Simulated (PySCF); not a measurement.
Species: B(OCMe2)H3, C₃H₉BO.
Z-matrix (Å and degrees, PBE0-D3(BJ)/def2-SVP geometry), rows numbered from 1:
```
B 
O   1  1.5837
C   2  1.2356  1  125.02
C   3  1.4873  2  118.32  1  -179.80
C   3  1.4802  2  121.15  1     0.16
H   4  1.1017  3  109.66  2   122.80
H   4  1.1022  3  109.52  2  -120.62
H   4  1.0963  3  110.68  2     0.95
H   5  1.1034  3  108.35  2    55.04
H   5  1.1036  3  108.21  2   -57.41
H   5  1.0958  3  112.98  2   179.01
H   1  1.2295  2  105.30  3    58.65
H   1  1.2293  2  105.29  3   -59.32
H   1  1.2149  2  105.13  3   179.62
```

Level of theory: delta-SCF UKS SCAN, pcX-2 on the ionised atom, pcseg-1 elsewhere, spin-free X2C (PySCF). The ground state was rerun for each ionised atom, in the same mixed basis as its hole state.

```csv
ionised atom,basis functions,E(ground) (Eh),binding energy (eV)
B1,146,-219.76096,194.076
C4,146,-219.76688,291.981
O2,146,-219.79469,539.723
```

Task: Fill in the total energy of each core-ionised state.

Result: With binding energy = E(ionised) − E(ground) and 27.2114 eV a hartree:

```json
{"atom": "B1", "binding energy (Eh)": "7.1322", "E(ionised) (Eh)": "-212.6288"}
{"atom": "C4", "binding energy (Eh)": "10.7301", "E(ionised) (Eh)": "-209.0368"}
{"atom": "O2", "binding energy (Eh)": "19.8345", "E(ionised) (Eh)": "-199.9602"}
```

Task: How much do the ground-state energies differ, and what would follow from using one of them for all holes?

Result: They run from -219.7947 Eh (core basis on O2) to -219.7610 Eh (on B1), 0.0337 Eh or 0.92 eV apart, for one and the same state in different bases and grids. Pairing the ion of B1 with the ground state of O2 would put its binding energy 0.92 eV too high.

Only 1s holes are shown. Topologically equivalent atoms share the value of their first member; where this conformer doesn't relate them by symmetry, their own values could differ. The structure is a single PBE0-D3(BJ)/def2-SVP conformer in the gas phase; no vibrational or solvent corrections.

On one thread, AMD EPYC (x86_64), no GPU, on a shared host, this took 73 s and 0.52 GiB of memory at its peak.
